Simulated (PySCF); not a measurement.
Compound: trans-W(CS)2(CO)4, C6O4S2W (singlet state).
Bonds: W1–C2, W1–C4, W1–C6, W1–C8, W1–C10, W1–C12, C2–S3, C4–S5, C6–O7, C8–O9, C10–O11, C12–O13.

Computed by this run: PySCF 2.14.0, PBE0-D3(BJ)/def2-SVP geometry optimisation, gas phase, def2 core potentials past Kr; density fitting, grid level 1; the optimiser is geomeTRIC in internal coordinates, started from a GFN2-xTB structure with every atom displaced at random (about 0.03 Å).

The end geometry, which sets the zero of energy:
```
atom  x, y, z in Å
W1      0.0060   -0.0047    0.0014
C2     -0.0189   -0.0131    2.0515
S3     -0.0466   -0.0173    3.5989
C4      0.0186    0.0086   -2.0486
S5      0.0235    0.0226   -3.5963
C6      2.0849   -0.0040    0.0195
O7      3.2257   -0.0036    0.0313
C8     -2.0721   -0.0079   -0.0174
O9     -3.2128   -0.0112   -0.0299
C10     0.0022    2.0730    0.0124
O11    -0.0019    3.2138    0.0192
C12     0.0096   -2.0837   -0.0083
O13     0.0125   -3.2245   -0.0115
```

Question: These geometries come from the run, each turned onto the end geometry. Order them by energy, lowest first.
A.
```
atom  x, y, z in Å
W1      0.0278   -0.0169   -0.0029
C2     -0.0569   -0.0059    2.0408
S3     -0.1158    0.0143    3.5877
C4      0.0500    0.0040   -2.0457
S5      0.0028    0.0096   -3.5910
C6      2.1060    0.0200   -0.0041
O7      3.2447    0.0400   -0.0066
C8     -2.0520   -0.0266   -0.0123
O9     -3.1876   -0.0205    0.0120
C10     0.0225    2.0593    0.0309
O11     0.0156    3.1985    0.0496
C12     0.0110   -2.0928   -0.0107
O13    -0.0373   -3.2350   -0.0258
```
B.
```
atom  x, y, z in Å
W1      0.0372   -0.0343   -0.0024
C2      0.0129   -0.0310    2.0528
S3     -0.0082   -0.0320    3.5923
C4      0.0403    0.0283   -2.0673
S5     -0.0572    0.0289   -3.6116
C6      2.0993    0.0020    0.0665
O7      3.2501   -0.0018    0.1006
C8     -2.0503    0.0080   -0.0652
O9     -3.1983    0.0209   -0.0388
C10    -0.0282    2.0804   -0.0022
O11    -0.0566    3.2182   -0.0045
C12     0.0276   -2.1011    0.0130
O13    -0.0381   -3.2385   -0.0110
```
C.
```
atom  x, y, z in Å
W1      0.0202   -0.0069   -0.0051
C2     -0.0128   -0.0179    2.0437
S3     -0.0410   -0.0106    3.5924
C4      0.0194    0.0131   -2.0538
S5     -0.0259    0.0291   -3.6009
C6      2.0987   -0.0090    0.0432
O7      3.2378   -0.0041    0.0643
C8     -2.0562   -0.0099   -0.0355
O9     -3.1956    0.0004   -0.0345
C10    -0.0052    2.0655    0.0075
O11    -0.0226    3.2059    0.0185
C12     0.0202   -2.0830   -0.0068
O13    -0.0063   -3.2247   -0.0106
```
D.
```
atom  x, y, z in Å
W1      0.0638   -0.0774    0.0133
C2     -0.0332   -0.0162    2.0295
S3     -0.1052   -0.0059    3.5456
C4      0.1127    0.0093   -2.0451
S5      0.0124   -0.0176   -3.6022
C6      2.0017    0.0244   -0.0034
O7      3.1803    0.0100   -0.0007
C8     -1.9615    0.0059   -0.0214
O9     -3.1516    0.0009    0.0511
C10    -0.0158    2.0025    0.0388
O11    -0.0411    3.1391    0.0424
C12     0.0315   -2.0085    0.0141
O13    -0.0633   -3.1187   -0.0398
```

Answer: C (0.004 eV), A (0.014 eV), B (0.059 eV), D (0.882 eV).

In the order of the answer:

```json
{"step": "3", "E above end (eV)": "0.004", "largest force (eV/Å)": "0.20", "rms force component (eV/Å)": "0.076", "rms distance from end (Å)": "0.024", "rms bond change (Å)": "0.002", "bond most changed (Å)": "W1–C10 -0.005"}
{"step": "2", "E above end (eV)": "0.014", "largest force (eV/Å)": "0.60", "rms force component (eV/Å)": "0.174", "rms distance from end (Å)": "0.043", "rms bond change (Å)": "0.003", "bond most changed (Å)": "W1–C4 -0.007"}
{"step": "1", "E above end (eV)": "0.059", "largest force (eV/Å)": "1.25", "rms force component (eV/Å)": "0.426", "rms distance from end (Å)": "0.051", "rms bond change (Å)": "0.014", "bond most changed (Å)": "W1–C10 +0.038"}
{"step": "0", "E above end (eV)": "0.882", "largest force (eV/Å)": "6.57", "rms force component (eV/Å)": "2.073", "rms distance from end (Å)": "0.087", "rms bond change (Å)": "0.065", "bond most changed (Å)": "W1–C12 -0.148"}
```

What follows is the cost of the whole optimisation. The run took 4.0 min of wall time on an Arm Neoverse V2 with one thread (shared host), and the process peaked at 1.2 GiB of memory.
